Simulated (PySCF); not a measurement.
PySCF input:

```python
from pyscf import gto, scf, dft

mol = gto.M(
    atom='''
    Cs   -0.00000000   -0.00000000   -0.35080573
    F     0.00000000    0.00000000    2.14381277
    ''',
    basis='def2-tzvpd',
    ecp='def2-tzvp',
    charge=-1,
    spin=1,
    symmetry='C2v',
    verbose=4,
)

mf = scf.UHF(mol).density_fit(auxbasis='def2-universal-jkfit')
mf.conv_tol = 1e-9
mf.max_cycle = 100
mf.max_memory = 1500
mf.kernel()
if not mf.converged:
    mf = mf.newton()
    mf.kernel(mf.make_rdm1())
mf.analyze()
```

### Question
Predict the final energy.

### Answer
-119.38701 Eh (HF/def2-TZVPD).
